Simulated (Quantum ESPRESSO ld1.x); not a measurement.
Results of a calculation; reference values are marked as such.
Gd30+, 34 electrons, occupied as [Ar] 3d10 4s2 4p4.

Code: ld1.x of Quantum ESPRESSO 7.5. Model: scalar-relativistic Kohn-Sham, LDA (Slater exchange, Perdew-Wang correlation), spin-polarised, spherical densities, point nucleus; open shells are filled with parallel spins first.

Energy parts (hartree):
| part | energy |
|---|---|
| total | -10795.728 |
| kinetic | 11625.065 |
| electron-nucleus | -24898.005 |
| Hartree | 2677.306 |
| exchange-correlation | -200.095 |

Orbitals (lengths in bohr, moments of r in powers of bohr; <r^-3> diverges for s and p1/2; r(max) is where P^2 peaks):
| orbital | occ. | eigenvalue (hartree) | <r^4> | r(max) | <1/r> | <r^-3> |
|---|---|---|---|---|---|---|
| 1s up | 1 | -1880.09 | 1.143e-06 | 0.014 | 71.61 | - |
| 1s down | 1 | -1880.03 | 1.143e-06 | 0.014 | 71.61 | - |
| 2s up | 1 | -343.945 | 0.0001808 | 0.079 | 16.63 | - |
| 2s down | 1 | -343.909 | 0.0001808 | 0.079 | 16.63 | - |
| 2p up | 3 | -310.704 | 0.0001348 | 0.064 | 15.53 | 11440 |
| 2p down | 3 | -310.655 | 0.0001348 | 0.064 | 15.53 | 11440 |
| 3s up | 1 | -105.700 | 0.006671 | 0.223 | 6.172 | - |
| 3s down | 1 | -105.643 | 0.006656 | 0.223 | 6.173 | - |
| 3p up | 3 | -95.3894 | 0.006874 | 0.219 | 5.815 | 2469 |
| 3p down | 3 | -95.3268 | 0.006856 | 0.219 | 5.816 | 2470 |
| 3d up | 5 | -82.0292 | 0.005284 | 0.178 | 5.527 | 335.7 |
| 3d down | 5 | -81.9711 | 0.005265 | 0.178 | 5.529 | 335.9 |
| 4s up | 1 | -47.3815 | 0.1073 | 0.487 | 2.916 | - |
| 4s down | 1 | -47.1525 | 0.1075 | 0.487 | 2.917 | - |
| 4p up | 3 | -43.5645 | 0.1217 | 0.499 | 2.759 | 748.8 |
| 4p down | 1 | -43.3372 | 0.1221 | 0.499 | 2.759 | 748.7 |

The highest occupied level is 4p down at -1179.3 eV. Spin moment in Bohr magnetons: 2.

The run behind this took 1.6 s on one thread (processor not recorded).
